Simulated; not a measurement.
Species: Es LXI. Configuration: [Kr] 4d3.

Method: scalar-relativistic Kohn-Sham, BLYP, spin-polarised, spherical densities, finite nucleus; open shells are filled with parallel spins first (spin-orbit coupling, left out, can overturn this in heavy ions); Fermi nuclear charge, rms radius 5.85 fm (estimated from 0.836 A^(1/3) + 0.57 fm); computed with a radial shooting solver on a logarithmic mesh with Libxc functionals.

Energy parts (hartree):
part                       energy
total                 -30887.7849
kinetic                38133.2056
electron-nucleus      -74117.4049
Hartree                 5494.5445
exchange-correlation    -398.1301

Orbitals (lengths in bohr, moments of r in powers of bohr; <r^-3> diverges for s and p1/2):
[
 {"orbital": "1s up", "occ.": "1", "eigenvalue (hartree)": "-5235.988", "<r>": "0.01220", "<r^-3>": "-", "<r^4>": "1.312e-07"},
 {"orbital": "1s down", "occ.": "1", "eigenvalue (hartree)": "-5235.984", "<r>": "0.01220", "<r^-3>": "-", "<r^4>": "1.312e-07"},
 {"orbital": "2s up", "occ.": "1", "eigenvalue (hartree)": "-1110.683", "<r>": "0.05111", "<r^-3>": "-", "<r^4>": "0.00001722"},
 {"orbital": "2s down", "occ.": "1", "eigenvalue (hartree)": "-1110.496", "<r>": "0.05111", "<r^-3>": "-", "<r^4>": "0.00001721"},
 {"orbital": "2p up", "occ.": "3", "eigenvalue (hartree)": "-921.6408", "<r>": "0.04868", "<r^-3>": "65430", "<r^4>": "0.00001696"},
 {"orbital": "2p down", "occ.": "3", "eigenvalue (hartree)": "-921.4744", "<r>": "0.04867", "<r^-3>": "65450", "<r^4>": "0.00001696"},
 {"orbital": "3s up", "occ.": "1", "eigenvalue (hartree)": "-377.2000", "<r>": "0.1308", "<r^-3>": "-", "<r^4>": "0.0005762"},
 {"orbital": "3s down", "occ.": "1", "eigenvalue (hartree)": "-377.0994", "<r>": "0.1308", "<r^-3>": "-", "<r^4>": "0.0005754"},
 {"orbital": "3p up", "occ.": "3", "eigenvalue (hartree)": "-325.0883", "<r>": "0.1360", "<r^-3>": "16870", "<r^4>": "0.0007130"},
 {"orbital": "3p down", "occ.": "3", "eigenvalue (hartree)": "-324.9763", "<r>": "0.1360", "<r^-3>": "16880", "<r^4>": "0.0007114"},
 {"orbital": "3d up", "occ.": "5", "eigenvalue (hartree)": "-286.1565", "<r>": "0.1237", "<r^-3>": "1750", "<r^4>": "0.0005399"},
 {"orbital": "3d down", "occ.": "5", "eigenvalue (hartree)": "-285.9909", "<r>": "0.1237", "<r^-3>": "1749", "<r^4>": "0.0005390"},
 {"orbital": "4s up", "occ.": "1", "eigenvalue (hartree)": "-176.8506", "<r>": "0.2626", "<r^-3>": "-", "<r^4>": "0.008380"},
 {"orbital": "4s down", "occ.": "1", "eigenvalue (hartree)": "-176.3576", "<r>": "0.2626", "<r^-3>": "-", "<r^4>": "0.008386"},
 {"orbital": "4p up", "occ.": "3", "eigenvalue (hartree)": "-157.8106", "<r>": "0.2780", "<r^-3>": "5804", "<r^4>": "0.01077"},
 {"orbital": "4p down", "occ.": "3", "eigenvalue (hartree)": "-157.3232", "<r>": "0.2781", "<r^-3>": "5798", "<r^4>": "0.01079"},
 {"orbital": "4d up", "occ.": "3", "eigenvalue (hartree)": "-142.3293", "<r>": "0.2759", "<r^-3>": "597.1", "<r^4>": "0.01102"},
 {"orbital": "4d down", "occ.": "0", "eigenvalue (hartree)": "-141.8405", "<r>": "0.2760", "<r^-3>": "597.2", "<r^4>": "0.01105"}
]

The highest occupied level is 4d up at -3873.0 eV. For comparison, the ionisation energy in NIST's Atomic Spectra Database is 3947 eV (theoretical). In exact Kohn-Sham theory the highest level is minus the ionisation energy, but local and semilocal functionals leave it too shallow, through self-interaction and a potential that decays too fast; potentials with the right tail come closer. Summed over all electrons, <r^2> = 1.312 bohr^2, which gives a Langevin (diamagnetic) susceptibility term of -1.04 x 10^-6 cm^3/mol. The spin density at the nucleus is -212.0 e/bohr^3 (1s -18.8, 2s -179.1, 3s 9.5, 4s -23.6). Spin moment in Bohr magnetons: 3. The density falls to 0.001 e/bohr^3 at r = 0.76 bohr. The electron density at the nucleus is 1.256e+07 e/bohr^3 (large components only).

The calculation behind this needed 0.26 s (wall time) on one thread (processor not recorded).
